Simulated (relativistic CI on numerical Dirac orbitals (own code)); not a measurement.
# Charge states of actinium

Method of calculation: Dirac-Coulomb-Breit CI, separate exchange-only KLI orbitals for each configuration, a model potential for QED, valence Slater integrals scaled by 0.9 (own radial code, finite nucleus).

Each species is treated in one configuration, given outside its closed core. Radial values are for the open shell of highest l, unscaled and averaged over j; ζ includes the Breit term. Labels give the leading LS character, summed over repeated terms.

| Ion | Configuration | Its lowest level | LS weight (%) | g_J | g√(J(J+1)) | ⟨r⟩ (bohr) | ⟨r²⟩ (bohr²) | ζ (cm⁻¹) |
| --- | --- | --- | --- | --- | --- | --- | --- | --- |
| Ac⁴⁸⁺ | 4d5 | J = 5/2 (mixed) | 27 | 1.252 | 3.70 | 0.325 | 0.1209 | 155900 |
| Ac⁴⁹⁺ | 4d4 | 3P_0 | 61 |  | 0.00 | 0.3231 | 0.1195 | 158100 |
| Ac⁵⁰⁺ | 4d3 | J = 3/2 (mixed) | 41 | 0.743 | 1.44 | 0.3212 | 0.1181 | 160300 |
| Ac⁵¹⁺ | 4d2 | 3F_2 | 72 | 0.772 | 1.89 | 0.3193 | 0.1167 | 162600 |
| Ac⁵²⁺ | 4d | 2D_3/2 | 100 | 0.792 | 1.53 | 0.3174 | 0.1153 | 164800 |
| Ac⁵³⁺ | 3d10.4s2.4p6 | 1S_0 | 100 |  | 0.00 |  |  |  |
| Ac⁵⁴⁺ | 3d10.4s2.4p5 | 2P°_3/2 | 100 | 1.326 | 2.57 | 0.316 | 0.1134 | 1.365e+06 |
| Ac⁵⁵⁺ | 3d10.4s2.4p4 | 3P_2 | 68 | 1.333 | 3.26 | 0.3146 | 0.1124 | 1.379e+06 |
| Ac⁵⁶⁺ | 3d10.4s2.4p3 | J = 3/2 (mixed) | 49 | 1.341 | 2.60 | 0.3132 | 0.1115 | 1.394e+06 |
| Ac⁵⁷⁺ | 3d10.4s2.4p2 | 3P_0 | 68 |  | 0.00 | 0.3119 | 0.1105 | 1.408e+06 |
| Ac⁵⁸⁺ | 3d10.4s2.4p | 2P°_1/2 | 100 | 0.654 | 0.57 | 0.3105 | 0.1096 | 1.423e+06 |
| Ac⁵⁹⁺ | 3d10.4s2 | 1S_0 | 100 |  | 0.00 |  |  |  |
| Ac⁶⁰⁺ | 3d10.4s | 2S_1/2 | 100 | 1.990 | 1.72 | 0.2982 | 0.1003 |  |
| Ac⁶¹⁺ | 3d10 | 1S_0 | 100 |  | 0.00 |  |  |  |
| Ac⁶²⁺ | 3d9 | 2D_5/2 | 100 | 1.183 | 3.50 | 0.1384 | 0.02223 | 521600 |
| Ac⁶³⁺ | 3d8 | 3F_4 | 84 | 1.192 | 5.33 | 0.1375 | 0.02194 | 529600 |
| Ac⁶⁴⁺ | 3d7 | ? | ? | ? | ? | ? | ? | ? |
| Ac⁶⁵⁺ | 3d6 | J = 4 (mixed) | 43 | 1.205 | 5.39 | 0.1358 | 0.02137 | 545900 |
| Ac⁶⁶⁺ | 3d5 | J = 5/2 (mixed) | 28 | 1.219 | 3.61 | 0.135 | 0.0211 | 554200 |
| Ac⁶⁷⁺ | 3d4 | 3P_0 | 62 |  | 0.00 | 0.1342 | 0.02084 | 562600 |
| Ac⁶⁸⁺ | 3d3 | J = 3/2 (mixed) | 43 | 0.748 | 1.45 | 0.1334 | 0.02058 | 571100 |
| Ac⁶⁹⁺ | 3d2 | 3F_2 | 70 | 0.766 | 1.88 | 0.1326 | 0.02032 | 579800 |
| Ac⁷⁰⁺ | 3d | 2D_3/2 | 100 | 0.780 | 1.51 | 0.1318 | 0.02007 | 588500 |
| Ac⁷¹⁺ | 3s2.3p6 | 1S_0 | 100 |  | 0.00 |  |  |  |

Fill in the row of Ac⁶⁴⁺.

Its lowest level 4F_9/2; LS weight (%) 53; g_J 1.198; g√(J(J+1)) 5.96; ⟨r⟩ (bohr) 0.1367; ⟨r²⟩ (bohr²) 0.02165; ζ (cm⁻¹) 537700.

Timing: 24 timed runs behind this took 0.06 to 0.12 s of wall time each (median 0.09 s), on one thread (processor not recorded).
